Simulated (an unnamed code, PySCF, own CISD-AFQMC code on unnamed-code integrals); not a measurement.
Isomers of CH2B2. Gas-phase values, no solvent. Strings in code marks are SMILES.

Quantity: electronic energy of isomers of CH2B2 relative to `B=C=B`, in eV. The restricted reference of `B1=CB1` is unstable towards unrestricted orbitals. AFQMC values (own CISD-AFQMC code on the unnamed code integrals) carry a statistical error of up to ±0.015 eV (one standard error) and the bias of the phaseless constraint.

Level 1: composite: frozen-core CCSD(T) with HF/cc-pV5Z and the correlation energy extrapolated as X^-3 from cc-pVQZ and cc-pV5Z, plus phaseless AFQMC minus CCSD(T) in cc-pVTZ // PBE0-D3(BJ)/def2-TZVP (unnamed code)
Level 2: frozen-core CCSD(T) with HF/cc-pV5Z and the correlation energy extrapolated as X^-3 from cc-pVQZ and cc-pV5Z // PBE0-D3(BJ)/def2-TZVP (unnamed code)
Level 3: frozen-core CCSD(T)/6-31g // PBE0-D3(BJ)/def2-TZVP (unnamed code)
Level 4: PBE-D3(BJ)/def2-TZVP // PBE0-D3(BJ)/def2-TZVP (PySCF)

```json
[
 {"species": "`B1=CB1`", "level 2": "0.85", "level 3": "1.22", "level 4": "0.91"}
]
```

**Question.** What does level 1 give for each?

**Answer.** 
- `B1=CB1`: 0.86
